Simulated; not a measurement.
Someone proposes this structure and relaxes it. Cl3Cu3, start arrangement: trigonal prism, atoms in the order Cu-Cl-Cu-Cl-Cu-Cl.

```xyz
6

Cu     1.3130     0.0000     1.1371
Cl     1.3130     0.0000    -1.1371
Cu    -0.6565     1.1371     1.1371
Cl    -0.6565     1.1371    -1.1371
Cu    -0.6565    -1.1371     1.1371
Cl    -0.6565    -1.1371    -1.1371
```
Charge 0, spin multiplicity 1.

The numbers are results of PBE0-D3(BJ)/def2-TZVP, restricted as run, not measurements.

After 25 energy evaluations the energy has fallen by 11.29 eV and the atoms rearrange to a network that is planar, 9 bonds (3 Cl with 2 neighbours, 3 Cu with 4 neighbours). Against the start: No longer counted as bonds: Cl2–Cl4 (2.27 → 4.32 Å), Cl2–Cl6 (2.27 → 4.32 Å), Cl4–Cl6 (2.27 → 4.32 Å). Newly counted as bonds: Cu1–Cl4 (3.22 → 2.18 Å), Cl2–Cu5 (3.22 → 2.18 Å), Cu3–Cl6 (3.22 → 2.18 Å). The end point (D3h): minimum.

Final geometry:
Distances (Å): Cu1–Cl2 2.178, Cu1–Cu3 2.621, Cu1–Cl4 2.178, Cu1–Cu5 2.621, Cl2–Cu5 2.178, Cu3–Cl4 2.178, Cu3–Cu5 2.621, Cu3–Cl6 2.178, Cu5–Cl6 2.178; angles (°): Cl2–Cu1–Cu3 113.0, Cl2–Cu1–Cl4 166.0, Cl2–Cu1–Cu5 53.0, Cu3–Cu1–Cl4 53.0, Cu3–Cu1–Cu5 60.0, Cl4–Cu1–Cu5 113.0, Cu1–Cl2–Cu5 74.0, Cu1–Cu3–Cl4 53.0, Cu1–Cu3–Cu5 60.0, Cu1–Cu3–Cl6 113.0, Cl4–Cu3–Cu5 113.0, Cl4–Cu3–Cl6 166.0, Cu5–Cu3–Cl6 53.0, Cu1–Cl4–Cu3 74.0, Cu1–Cu5–Cl2 53.0, Cu1–Cu5–Cu3 60.0, Cu1–Cu5–Cl6 113.0, Cl2–Cu5–Cu3 113.0, Cl2–Cu5–Cl6 166.0, Cu3–Cu5–Cl6 53.0, Cu3–Cl6–Cu5 74.0.

Bonds are judged by distance (1.2 times the sum of covalent radii, 1.32 for bridging hydrogen, 1.5 where pieces are held stiffly; atoms across a flat four-ring of two O, N, S or halogen bridges, and doubly bridged s-block atoms, are not joined).
